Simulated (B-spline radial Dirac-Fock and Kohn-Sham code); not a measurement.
Cf⁴³⁺: M4-N45N45 lines in intermediate coupling

System: californium as Cf⁴³⁺, configuration [Kr] 4d10 4f9.

The run's input, task.json:

```json
{"items": [{
  "Z": 98,
  "q": 43,
  "cfg": [[1, 0, 2], [2, 0, 2], [2, 1, 6], [3, 0, 2], [3, 1, 6], [3, 2, 10], [4, 0, 2], [4, 1, 6], [4, 2, 10], [4, 3, 9]],
  "A": 251,
  "rrms": 5.8435,
  "do": ["binding", "quiet", "double"]
}]}
```

Command: `python xray_run.py task.json out`

Method: ΔSCF Dirac-Fock with Breit, self-energy and vacuum polarisation, finite nucleus, configuration average. Computed with an atomic code on a B-spline grid. The two-hole levels come from diagonalising the Coulomb interaction among the jj configurations; intensities are independent-particle Coulomb rates. Kinetic energies are from the vacuum level. Electron correlation is not included. Open outer shells are spectators and are not coupled to the holes.

| kinetic energy (eV) | J | leading jj holes (weight) | leading LS term (weight) | intensity (%) |
| --- | --- | --- | --- | --- |
| 985.1 | 0 | N4N4 (1.00) | ³P0 (0.53) | 8.4 |
| 998.9 | 2 | N4N4 (1.00) | ³F2 (0.63) | 25.5 |
| 1061.1 | 4 | N4N5 (1.00) | ¹G4 (0.84) | 28.8 |
| 1062.0 | 1 | N4N5 (1.00) | ³P1 (1.00) | 9.0 |
| 1064.3 | 2 | N4N5 (1.00) | ³P2 (0.51) | 13.3 |
| 1069.8 | 3 | N4N5 (1.00) | ³F3 (1.00) | 14.4 |
| 1119.7 | 0 | N5N5 (1.00) | ¹S0 (0.53) | 0.1 |
| 1131.4 | 2 | N5N5 (1.00) | ¹D2 (0.49) | 0.4 |
| 1136.2 | 4 | N5N5 (1.00) | ³F4 (0.84) | 0.1 |

The strongest line, by its leading LS label ¹G4, lies at 1061.1 eV. The mean weight of the leading component is 1.00 in jj and 0.71 in LS coupling, so jj labels describe these levels better.
